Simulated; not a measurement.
Bk, configuration [Rn] 5f9 7s1 7d1 (not the ground configuration).

Calculated with a radial shooting solver on a logarithmic mesh with Libxc functionals: scalar-relativistic Kohn-Sham, r2SCAN, spin-unpolarised, spherical densities, finite nucleus; meta-GGA in the generalised Kohn-Sham scheme; Fermi nuclear charge, rms radius 5.82 fm (estimated from 0.836 A^(1/3) + 0.57 fm).

Energy parts (hartree):
part                       energy
total                 -32051.6983
kinetic                38549.0901
electron-nucleus      -81909.5082
Hartree                11828.6528
exchange-correlation    -519.9330

Orbitals (lengths in bohr, moments of r in powers of bohr; r(max) is where P^2 peaks):
orbital	occ.	eigenvalue (hartree)	r(max)	<r^4>
1s	2	-4858.480	0.007358	1.472e-07
2s	2	-928.8651	0.04442	0.00001960
2p	6	-756.7506	0.03857	0.00001889
3s	2	-239.1619	0.1261	0.0006881
3p	6	-191.8267	0.1302	0.0008569
3d	10	-153.8979	0.1069	0.0006682
4s	2	-63.20938	0.2802	0.01351
4p	6	-47.73311	0.3018	0.01924
4d	10	-33.21955	0.3045	0.02385
4f	14	-18.28835	0.2624	0.02533
5s	2	-14.47470	0.5756	0.2308
5p	6	-9.59223	0.6412	0.3846
5d	10	-4.69908	0.7170	0.7590
6s	2	-2.19273	1.217	5.764
6p	6	-1.05330	1.472	15.35
5f	9	-0.27778	0.8954	9.213
7s	1	-0.24115	3.232	382.7
7d	1	-0.02321	11.46	45140

The highest occupied level is 7d at -0.632 eV. The electron density at the nucleus is 1.054e+07 e/bohr^3 (large components only).

Cost: the run behind this took 0.17 s on one thread (processor not recorded).
